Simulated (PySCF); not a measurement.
F4V, quartet, geometry from GFN2-xTB of the parent state (such geometries of metal compounds can be far from the true shape) (the quartet is an excited spin state, set on purpose: vanadium(IV) is d¹, so the ground state is a doublet).

Here is a job for PySCF.
```python
from pyscf import gto, scf, dft

mol = gto.Mole()
mol.atom = '''
    V    -0.00000000    0.00000000    0.00000000
    F     0.75441976    0.94774271   -1.10596620
    F     0.39850250   -1.08701205    1.16194974
    F    -0.66330498   -1.06340261   -1.05817203
    F    -0.48961727    1.20267195    1.00218849
'''
mol.basis = 'def2-svp'
mol.spin = 3
mol.verbose = 5
mol.build()

mf = dft.UKS(mol)
mf.xc = 'lda,vwn'
mf.kernel()
```

Q: What does this run give for the Mulliken (on the basis functions themselves) charges in atom order, total energy?

A: 
```json
{
  "Mulliken (on the basis functions themselves) charges in atom order": "V1 0.88, F2 -0.22, F3 -0.22, F4 -0.22, F5 -0.22",
  "total_energy": "-1338.2803 Eh"
}
```

These values belong to the state on which the SCF converged, which isn't shown to be the lowest quartet. It isn't the ground state: an empty beta level lies far below the highest occupied alpha level.
